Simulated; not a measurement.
Dispersion coefficients C6 (hartree bohr^6) between ground-configuration atoms and ions, from the Casimir-Polder integral (3/pi) of alpha_A(iw) alpha_B(iw). Method: scalar-relativistic Kohn-Sham, LDA (Slater exchange, VWN5 correlation), spin-polarised, spherical densities, finite nucleus; open shells are filled with parallel spins first (spin-orbit coupling, left out, can overturn this in heavy ions); Fermi nuclear charge, rms radius of each element as measured or else 0.836 A^(1/3) + 0.57 fm; computed with a radial shooting solver on a logarithmic mesh with Libxc functionals. Response by self-consistent Sternheimer equations with the Hartree and adiabatic LDA kernel, the relativistic mass of each level held fixed and spin-orbit coupling left out. For heavy and open-shell atoms this level of theory can miss by tens of per cent.

C6,Cu,P+,H,Es,Sg+,P3+,Bi,Cr+
Cu,249.5,,,,,,,
P+,129.2,73.65,,,,,,
H,48.52,26.64,9.822,,,,,
Es,626.3,312.3,118.9,1596,,,,
Sg+,296.2,166.0,60.11,720.2,377.6,,,
P3+,59.40,34.12,12.27,143.0,77.00,15.84,,
Bi,402.6,216.8,80.12,995.0,493.9,99.99,660.0,
Cr+,113.7,62.94,22.81,278.0,144.0,29.22,188.6,55.22

Static polarisabilities (bohr^3): Cu ([Ar] 3d10 4s1) 39.09, P+ ([Ne] 3s2 3p2) 14.34, H (1s1) 6.061, Es ([Rn] 5f11 7s2) 113.6, Sg+ ([Rn] 5f14 6d3 7s2) 34.98, P3+ ([Ne] 3s2) 6.412, Bi ([Hg] 6p3) 54.84, Cr+ ([Ar] 3d5) 14.57. The combination rule 2 Ca Cb / ((alpha_b/alpha_a) Ca + (alpha_a/alpha_b) Cb) gives 57.49 for P3+-Cu, against 59.40 from the integral.

Run times: 8 timed runs behind this took 0.09 to 2.8 s of wall time each (median 0.82 s), on one thread (processor not recorded).
